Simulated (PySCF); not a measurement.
All of these have the formula C4H9FGe. Computed with PySCF 2.14.0, density-fitted response routines, TDDFT B3LYP/def2-SVPD, vertical, gas phase, core orbitals frozen in the response. Geometries: PBE0-D3(BJ)/def2-SVP; one conformer of each isolated species. Relativistic effects are left out although some hold elements past zinc.

A. `F[C@H]1C[CH2][GeH2][CH2]1`
B. `[CH3][Ge@H]1[CH2][C@@H](F)[CH2]1`
C. `C[C@@H]1[GeH2][CH2][C@@H]1F`

Lowest singlet levels (six at most, fewer where fewer were computed) with oscillator strengths:

1. 175 nm (f 0.001); 166 nm (f 0.045); 162 nm (f 0.095); 159 nm (f 0.010); 156 nm (f 0.121); 154 nm (f 0.033)
2. 191 nm (f 0.021); 182 nm (f 0.017); 179 nm (f 0.083); 173 nm (f 0.030); 170 nm (f 0.086); 162 nm (f 0.066)
3. 180 nm (f 0.009); 175 nm (f 0.011); 174 nm (f 0.005); 171 nm (f 0.112); 168 nm (f 0.007); 167 nm (f 0.025)

Question: Which spectrum belongs to which structure?

Answer: 1 = A, 2 = C, 3 = B.
- A: S1 at 7.09 eV, HOMO→LUMO (99%); Löwdin shares by element: HOMO carbon 54% or more, germanium 23% (atoms not listed hold the other 23%); LUMO germanium 27%, hydrogen 15% or more, carbon 9% or more (atoms not listed hold the other 50%); HOMO -7.86 and LUMO 0.13 eV.
- B: S1 at 6.88 eV, HOMO→LUMO (96%); Löwdin shares by element: HOMO carbon 45% or more, germanium 17% (atoms not listed hold the other 38%); LUMO germanium 33%, carbon 22% or more, hydrogen 13% or more (atoms not listed hold the other 32%); HOMO -7.62 and LUMO 0.29 eV; point group Cs.
- C: S1 at 6.50 eV, HOMO→LUMO (79%), HOMO-1→LUMO (16%); Löwdin shares by element: HOMO carbon 49% or more, germanium 22% (atoms not listed hold the other 29%); LUMO germanium 35%, hydrogen 20% or more, carbon 11% or more (atoms not listed hold the other 34%); HOMO -7.49 and LUMO -0.12 eV.

Time and hardware: 3 timed runs behind this (TDDFT B3LYP/def2-SVPD; inputs of 15 atoms) needed 52 to 88 s of wall time each, on one thread (processor not recorded).
